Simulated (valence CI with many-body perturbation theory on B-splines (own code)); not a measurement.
Results of a calculation; reference values are marked as such.
# Hyperfine factors and g values of Rg97+

Level of theory: configuration interaction combined with many-body perturbation theory (CI+MBPT): four valence electrons over a frozen Dirac-Fock core [Ne], a basis of 11 s, 11 p, 9 d, 7 f, 5 g, 2 h, 1 i functions for each j, with the one-electron correlation potential Σ1 (screened to all orders), the two-electron term Σ2, the three-electron term Σ3, Breit, model QED; selected single and double excitations, second order for the rest (own B-spline code, finite nucleus).

No measured spectrum was set against this ion. As an estimate, large intervals hold to a few tenths of a per cent, small ones and those within an open d or f shell to about a per cent. The start configuration was taken from a lighter ion of the sequence.

A/g_I is the dipole constant over the nuclear g factor μ/I (μ in nuclear magnetons, uniformly magnetised nucleus), B/Q the quadrupole constant per barn. Both hold the static response of the core; the bare values leave it out. Large factors of s and p1/2 electrons are usually good to 5 to 10 %; those of open d and f shells near neutrality can be off by tens of per cent, and small factors of p3/2, d and f electrons come from cancelling terms and can be off by a factor of two or in sign, in half-filled shells by more. B is blank for J = 1/2, where it vanishes, and for nearly pure S terms. Energies count from the lowest level. Levels with J = 0 are left out.

Levels are named by their leading jj configuration (3d3/2^4 stands for four electrons in 3d with j = 3/2), which in mixed levels can hold well under half, so a name can repeat and another be missing. Letters in brackets count levels of one name in rising energy.

```csv
Level,E (eV),g,A/g_I (MHz),A/g_I bare,B/Q (MHz/b),B/Q bare
(3s^2 3p1/2 3p3/2) J=1,2832.1,1.471,-5680000,-5600000,1070000,1060000
(3s^2 3p1/2 3p3/2) J=2,2844.8,1.130,7510000,7410000,2090000,2070000
(3s 3p1/2^2 3p3/2) J=2,3160.6,1.450,1.61e+07,1.58e+07,2040000,2020000
(3s 3p1/2^2 3p3/2) J=1,3195.2,1.025,-1.21e+07,-1.19e+07,860000,853000
(3s^2 3p1/2 3d3/2) J=2,3200.7,0.748,7460000,7380000,476000,483000
(3s^2 3p1/2 3d3/2) J=1,3294.6,0.905,-8800000,-8630000,470000,469000
(3s 3p1/2^2 3d3/2) J=1,3538.6,0.460,-1.51e+07,-1.48e+07,197000,201000
(3s 3p1/2^2 3d3/2) J=2,3552.4,1.073,1.61e+07,1.58e+07,390000,398000
(3s^2 3p1/2 3d5/2) J=2,3758.6,1.262,-4250000,-4180000,303000,303000
(3s^2 3p1/2 3d5/2) J=3,3763.6,1.077,4700000,4640000,345000,346000
(3s 3p1/2^2 3d5/2) J=3,4088.5,1.305,1.07e+07,1.05e+07,335000,336000
(3s 3p1/2^2 3d5/2) J=2,4114.9,1.030,-1.03e+07,-1.01e+07,276000,277000
(3s^2 3p3/2^2) J=2,5694.9,1.298,940000,930000,52600,52000
(3s 3p1/2 3p3/2^2) J=2 [a],5971.7,1.488,7830000,7700000,139000,137000
(3s 3p1/2 3p3/2^2) J=3,6005.3,1.285,1.50e+07,1.47e+07,108000,107000
(3s 3p1/2 3p3/2^2) J=2 [b],6037.2,1.103,2850000,2820000,-9070,-8630
(3s 3p1/2 3p3/2^2) J=1 [a],6043.3,1.214,7290000,7180000,-1300000,-1290000
(3s 3p1/2 3p3/2^2) J=1 [b],6070.5,1.297,1.56e+07,1.54e+07,1260000,1240000
(3s^2 3p3/2 3d3/2) J=3,6100.9,1.048,1360000,1360000,2420000,2410000
(3s^2 3p3/2 3d3/2) J=1,6123.3,1.122,1650000,1640000,-1120000,-1110000
(3s^2 3p3/2 3d3/2) J=2,6126.1,1.033,-735000,-701000,-86100,-85300
(3s 3p1/2 3p3/2 3d3/2) J=2 [a],6322.7,1.062,3040000,3000000,-133000,-132000
(3s 3p1/2 3p3/2 3d3/2) J=1 [a],6333.9,1.065,4790000,4730000,-962000,-957000
(3s 3p1/2 3p3/2 3d3/2) J=3 [a],6343.6,1.085,9320000,9180000,951000,947000
(3s 3p1/2 3p3/2 3d3/2) J=4,6372.9,1.105,1.18e+07,1.16e+07,2390000,2380000
(3s 3p1/2 3p3/2 3d3/2) J=2 [b],6376.6,1.248,8830000,8700000,-114000,-116000
(3s 3p1/2 3p3/2 3d3/2) J=2 [c],6393.5,0.895,8390000,8280000,-759000,-749000
(3s 3p1/2 3p3/2 3d3/2) J=3 [b],6411.8,1.044,6240000,6150000,1420000,1420000
(3s 3p1/2 3p3/2 3d3/2) J=1 [b],6421.9,1.061,2.30e+07,2.26e+07,587000,585000
(3s 3p1/2 3p3/2 3d3/2) J=3 [c],6424.6,1.090,5050000,4980000,2070000,2060000
(3s 3p1/2 3p3/2 3d3/2) J=1 [c],6426.9,1.288,2.35e+07,2.31e+07,595000,591000
(3s 3p1/2 3p3/2 3d3/2) J=2 [d],6436.7,1.208,1630000,1620000,1240000,1220000
(3s 3p1/2 3p3/2 3d3/2) J=2 [e],6470.5,0.985,-1330000,-1290000,138000,141000
(3s 3p1/2 3p3/2 3d3/2) J=1 [d],6479.1,0.995,-4120000,-4030000,-815000,-811000
```

Time and hardware: the run behind this took 3 min of wall time on one thread of Arm Neoverse V2. The host was shared with other jobs.
